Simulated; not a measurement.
Two isomers of C2H8B2O: A = `CCBBO`, B = `BCC(B)O`.

Computed with an electronic-structure code on PBE0-D4/def2-TZVP structures; ΔE is electronic, products minus reactants. CBS: MP2 limit from def2 TZ/QZ plus the TZ coupled-cluster correction, frozen cores. Functionals use def2-TZVPP. B3LYP here is the variant with VWN-RPA as its local correlation; programs differ in this. One conformer a species, not always the lowest.

A:

```xyz
13

C     1.580    0.339    0.248
C     0.281    1.133    0.292
B    -1.051    0.404   -0.073
B    -1.162   -1.123   -0.772
O    -1.334   -2.321   -0.153
H     1.739   -0.104   -0.738
H     1.566   -0.483    0.970
H     2.451    0.957    0.476
H     0.323    1.981   -0.413
H     0.155    1.637    1.261
H    -2.061    1.049    0.076
H    -1.094   -1.206   -1.977
H    -1.393   -2.264    0.803
```

B:

Z-matrix (Å, degrees):
```
C
C 1 1.555
B 1 1.551 2 116.5
H 1 1.108 2 109.9 3 116.6
H 1 1.097 2 112.3 3 -128.0
O 2 1.412 1 111.5 3 -50.4
B 2 1.549 1 100.5 3 -170.2
H 2 1.100 1 107.4 3 71.4
H 3 1.201 1 122.6 2 9.8
H 3 1.196 1 119.6 2 -171.4
H 6 0.962 2 108.1 1 60.0
H 7 1.197 2 119.0 1 -75.6
H 7 1.195 2 120.2 1 97.7
```

Q: Which is lower in electronic energy at CCSD(T)/CBS, and by how much? (Best estimate.)

A: the program gave: A, by 203.7 kJ/mol.

Q: Give E(B) − E(A) in kJ/mol with B3LYP, r2SCAN-D4, HF/def2-TZVPP, B3LYP-D4, PBE0-D4, CCSD(T)/def2-TZVPP, ωB97M-V. (An estimate is asked.)

A: The calculation gave: B3LYP 209.9, r2SCAN-D4 207.8, HF/def2-TZVPP 200.4, B3LYP-D4 206.7, PBE0-D4 207.8, CCSD(T)/def2-TZVPP 203.4, ωB97M-V 201.6. None reverses the order clearly.

Largest T1 diagnostic: 0.012.

The D4 term adds −3.2 kJ/mol with B3LYP and −1.4 kJ/mol with PBE0; it sums over pairs of atoms, weighted by their polarisabilities, and B3LYP, whose exchange is more repulsive, gets the larger term. In def2-TZVPP, CCSD(T) changes the Hartree–Fock value by +3.0 kJ/mol (the triples alone add −0.5 kJ/mol) and MP2 changes it by +3.4 kJ/mol.

Wall times of runs on species here (13 atoms): PBE0-D4/def2-TZVPP single point (2 runs), 2.1 to 2.7 s each; B3LYP-D4/def2-TZVPP single point (2 runs), 3.6 to 4.6 s each; r2SCAN-D4/def2-TZVPP single point (2 runs), 3.7 to 4.7 s each; wB97M-V/def2-TZVPP single point (2 runs), 8 to 11 s each; PBE0-D4/def2-TZVP relaxation (2 runs), 62 to 81 s each; CCSD(T)/def2-TZVPP single point (2 runs), 2 to 3.1 min each. They ran on 4 threads of Arm Neoverse V1 or Arm Neoverse V2. The hosts were shared, and the program was a development build.
